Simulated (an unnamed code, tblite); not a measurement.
Removing an electron: In(OMe2)H3 (C₂H₉InO). Charge 0, multiplicity 1. Geometry: r2SCAN-D4/def2-SVP. The unnamed code, gas phase; energy differences of separate SCF runs; the oxidised species was run as a doublet alone.

```tsv
atom	x (Å)	y (Å)	z (Å)
In1	-0.2388	-1.7237	1.1723
O2	0.3397	0.2961	0.0675
C3	-0.5482	1.3900	0.2471
C4	0.8108	0.1708	-1.2665
H5	-0.8331	1.4077	1.3071
H6	-1.4529	1.2730	-0.3774
H7	-0.0420	2.3355	-0.0151
H8	-0.0254	-0.0076	-1.9672
H9	1.3499	1.0869	-1.5653
H10	1.4990	-0.6842	-1.2902
H11	1.2570	-2.5290	0.8115
H12	-1.6199	-2.0338	0.1547
H13	-0.4962	-0.9817	2.7214
```

In the def2 sets In takes a core potential; there is no spin–orbit coupling. The xTB rows come from tblite.

| level | −HOMO (eV) | vertical IE (eV) | −LUMO (eV) | HOMO–LUMO gap (eV) |
| --- | --- | --- | --- | --- |
| GFN1-xTB | 11.07 | 13.88 | 4.39 | 6.69 |
| GFN2-xTB | 10.80 | 13.65 | 4.92 | 5.88 |
| r2SCAN-D4/def2-TZVP | 6.51 | 9.33 | 0.77 | 5.75 |
| PBE0-D4/def2-TZVP | 7.40 | 9.53 | 0.38 | 7.01 |

Run but left out: PBE-D4/def2-TZVP (charge +1 doublet: an occupied level 0.13 eV above an empty one).  Raw xTB energy differences between charge states are shifted by several eV; the methods need an empirical correction for them.

Wall time of the runs with 13 atoms in the input: PBE0-D4/def2-TZVP single point in the unnamed code (2 runs), 1.9 to 7.5 s each on 4 threads; r2SCAN-D4/def2-TZVP single point in the unnamed code (2 runs), 2.3 to 9.5 s each on 4 threads. They ran on Intel Xeon at 2.6 GHz. Each time covers all that its run computed. The hosts were shared, and the unnamed code was a development build.
